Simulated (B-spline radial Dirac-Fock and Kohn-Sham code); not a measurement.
Compton profile of Cf⁵⁹⁺

System: the Cf⁵⁹⁺ ion, configuration [Kr] 4d3.

The computed values come from a radial atomic solver: the impulse approximation on Dirac-Fock orbitals of the configuration average with a finite nucleus. pz is in atomic units of momentum; subshell profiles are per electron, for a selection of subshells; open shells are spread over both j values by their weights.

```tsv
pz	J total	J 1s1/2	J 3p1/2	J 4d5/2
0	1.343	0.00670	0.0302	0.0458
0.6	1.340	0.00670	0.0302	0.0458
0.8	1.337	0.00670	0.0302	0.0458
1	1.333	0.00670	0.0302	0.0458
1.2	1.329	0.00670	0.0302	0.0458
1.4	1.323	0.00670	0.0302	0.0458
1.6	1.317	0.00669	0.0302	0.0458
1.8	1.310	0.00669	0.0302	0.0458
2	1.303	0.00669	0.0302	0.0458
2.5	1.279	0.00669	0.0302	0.0458
3	1.251	0.00668	0.0301	0.0457
4	1.179	0.00667	0.0300	0.0451
5	1.091	0.00666	0.0296	0.0437
7	0.8991	0.00662	0.0281	0.0369
10	0.6614	0.00655	0.0238	0.0201
15	0.4365	0.00637	0.0137	0.00425
20	0.2884	0.00613	0.00587	0.00292
30	0.1294	0.00551	0.00127	0.00165
40	0.06607	0.00479	0.00112	0.000501
60	0.02273	0.00337	0.000635	4.31e-05
100	0.005628	0.00148	0.000107	< 1e-6
```

J(0) = 1.343. The 4p3/2 subshell gives the largest part, 18 %.

Mean momentum ⟨p⟩ by subshell (a.u.): 1s1/2 127, 2s1/2 44.9, 2p1/2 57.9, 2p3/2 44.6, 3s1/2 22.4, 3p1/2 26.5, 3p3/2 22.6, 3d3/2 27.0, 3d5/2 25.9, 4s1/2 13.5, 4p1/2 15.1, 4p3/2 13.7, 4d3/2 15.5, 4d5/2 15.1.
